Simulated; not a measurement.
Si, configuration [Ne] 3s2 3p2. Calculated with a radial shooting solver on a logarithmic mesh with Libxc functionals: scalar-relativistic Kohn-Sham, XLYP, spin-polarised, spherical densities, finite nucleus; open shells are filled with parallel spins first; Fermi nuclear charge, rms radius 3.1224 fm.

Normalised radial functions P(r) = r R(r), r in bohr:

r	2s down	3s down
0.008681	0.2099	0.0602
0.01121	0.2610	0.0749
0.01448	0.3210	0.0921
0.01856	0.3867	0.1109
0.02398	0.4600	0.1318
0.03097	0.5329	0.1526
0.04001	0.5958	0.1704
0.05127	0.6326	0.1804
0.06623	0.6250	0.1774
0.08555	0.5460	0.1532
0.1105	0.3712	0.1009
0.1416	0.0975	0.0197
0.1829	-0.2817	-0.0913
0.2363	-0.7103	-0.2125
0.3052	-1.0992	-0.3111
0.3911	-1.3356	-0.3446
0.5053	-1.3565	-0.2774
0.6527	-1.1485	-0.0944
0.8431	-0.7995	0.1757
1.08	-0.4544	0.4532
1.396	-0.1947	0.6659
1.803	-0.0601	0.7338
2.329	-0.0123	0.6442
2.984	-0.0016	0.4627
3.855	-0.0001	0.2649
4.979	0.0000	0.1188
6.432	0.0000	0.0384
8.243	0.0000	0.0087
10.65	0.0000	0.0012

2s down: eigenvalue -139.02 eV, 1 radial node at r = 0.152 bohr, <r> = 0.569 bohr, 90 % of the charge inside 0.897 bohr. 3s down: eigenvalue -9.759 eV, 2 radial nodes at r = 0.149, 0.719 bohr, <r> = 2.17 bohr, 90 % of the charge inside 3.35 bohr.

Empty levels of this run are not shown, since the potential may be unsettled where no density lies.

Run time: the calculation behind this took 0.29 s (wall time) on one thread (processor not recorded).
